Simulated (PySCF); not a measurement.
Ligands exchanged one at a time, In F-N(CH3)2. Gas-phase values, no solvent. One relaxed conformer stands for each flexible species; it need not be the lowest. Strings in code marks are SMILES.

The T1 excitation (TDA) from two functionals at the same geometries (CAM-B3LYP-D3(BJ)/def2-SVP), both in PySCF: PBE-D3(BJ)/def2-TZVP and CAM-B3LYP-D3(BJ)/def2-TZVP. Excitations are Tamm–Dancoff values on a coarser integration grid. The basis has no diffuse functions, so Rydberg states are missing or too high.

| species | CAM-B3LYP-D3(BJ)/def2-TZVP (eV) |
|---|---|
| 0 of 3 F replaced by N(CH3)2 | 5.56 |
| 1 of 3 F replaced by N(CH3)2 (`C[N](C)[In]([F])[F]` (C–N–In–F torsion 180°)) | 2.99 |
| 2 of 3 F replaced by N(CH3)2 (`C[N](C)[In]([F])[N](C)C` (C–N–In–F torsion 180°, F–In–N–C torsion 180°)) | 3.23 |
| 3 of 3 F replaced by N(CH3)2 (`C[N](C)[In]([N](C)C)[N](C)C`) | 3.64 |

Task: What does PBE-D3(BJ)/def2-TZVP give for each?

Result: 
- 0 of 3 F replaced by N(CH3)2: 4.50
- 1 of 3 F replaced by N(CH3)2 (`C[N](C)[In]([F])[F]` (C–N–In–F torsion 180°)): 2.14
- 2 of 3 F replaced by N(CH3)2 (`C[N](C)[In]([F])[N](C)C` (C–N–In–F torsion 180°, F–In–N–C torsion 180°)): 2.37
- 3 of 3 F replaced by N(CH3)2 (`C[N](C)[In]([N](C)C)[N](C)C`): 2.66
Over these rows, drawn at random from the members with no instability flagged (it was tested for open shells, ions and some series alone), PBE minus CAM-B3LYP-D3(BJ): mean -0.94 eV, from -1.05 eV to -0.85 eV.
